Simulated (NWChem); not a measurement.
Species: BH$_{3}$OF$_{2}$; SMILES of its parts FBF.O

```xyz
7

B     -0.4718    -0.3135     0.0000
H     -1.6890    -0.2705     0.0000
F      0.1623    -0.6990     1.1519
F      0.1623    -0.6990    -1.1519
O     -0.0038     1.4346     0.0000
H      0.5951     1.4626     0.7769
H      0.5951     1.4626    -0.7769
```
Atoms are numbered in this order, from 1.

All runs use the structure optimised with PBE-D3(BJ)/def2-SVP.

 Unshifted, non-relativistic core excitations; the lowest 4 roots alone, so stronger bands may lie above.

Task: List the first O K-edge excitations from PBE0/def2-TZVP, restricted-window TDA (NWChem).

Result: 
```csv
state,energy (eV),dipole oscillator strength,leading excitation (squared amplitude)
S1,522.8,0.0156,1s of atom 5 or its equivalents → LUMO (0.98)
S2,524.4,0.0341,1s of atom 5 or its equivalents → LUMO+1 (0.94)
S3,525.8,0.0129,1s of atom 5 or its equivalents → LUMO+2 (0.77)
S4,526.8,0.0032,1s of atom 5 or its equivalents → LUMO+3 (0.97)
```
